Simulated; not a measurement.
Reactions of C2H4OSi, SMILES `O[SiH]1C=C1`.

Computed with an electronic-structure code on PBE0-D4/def2-TZVP structures; ΔE is electronic, products minus reactants. CBS: MP2 limit from def2 TZ/QZ plus the TZ coupled-cluster correction, frozen cores. This one scheme is used for every species. DFT in def2-TZVPP. B3LYP here is the variant with VWN-RPA as its local correlation; programs differ in this. One conformer a species, not always the lowest.

| reaction | CCSD(T)/CBS(def2) (eV) |
| --- | --- |
| `O[SiH]1C=C1` + CH₄ → `C[SiH]1C=C1` + H₂O | 1.08 |
| `O[SiH]1C=C1` → `OC#C[SiH3]` | 1.68 |
| `O[SiH]1C=C1` + `ClC1O[SiH2]1` → `C1=C[SiH2]1` + `O[Si@@H]1O[C@@H]1Cl` | -0.16 |
| `O[SiH]1C=C1` → `O=C=C[SiH3]` | ? |
| `O[SiH]1C=C1` + `CC(=N)O[SiH2]O` → `O[SiH2]O[SiH]1C=C1` + `CC(=N)O` | -0.10 |
| `O[SiH]1C=C1` + HCl → `Cl[SiH]1C=C1` + H₂O | -0.01 |
| `O[SiH]1C=C1` + `NC(N)([SiH3])S` → `S[SiH]1C=C1` + `NC(N)(O)[SiH3]` | ? |
| `O[SiH]1C=C1` → `C#CO[SiH3]` | ? |
| `O[SiH]1C=C1` + H₂ → `C1=C[SiH2]1` + H₂O | 0.84 |
| `O[SiH]1C=C1` → `[SiH3]C1=CO1` | 3.52 |

(1) Fill in the missing values. (An estimate is asked.)

Largest T1 diagnostic: 0.024, for `[SiH3]C1=CO1`.

Results:

(1) The program gave: `O[SiH]1C=C1` → `O=C=C[SiH3]`: +0.38 eV; `O[SiH]1C=C1` + `NC(N)([SiH3])S` → `S[SiH]1C=C1` + `NC(N)(O)[SiH3]`: +0.53 eV; `O[SiH]1C=C1` → `C#CO[SiH3]`: +1.20 eV.

Wall times of runs on species here (2 to 13 atoms): PBE0-D4/def2-TZVPP single point (20 runs), 0.05 to 5.5 s each on 2 to 4 threads, plus one NVIDIA H100 GPU for one of the runs; PBE0-D4/def2-TZVP vibrational analysis (16 runs), 0.15 s to 3.1 min each on 2 to 4 threads. They ran on various AMD EPYC, Arm Neoverse and Intel Xeon processors (where recorded). Some hosts and some GPUs were shared, and the program was a development build.
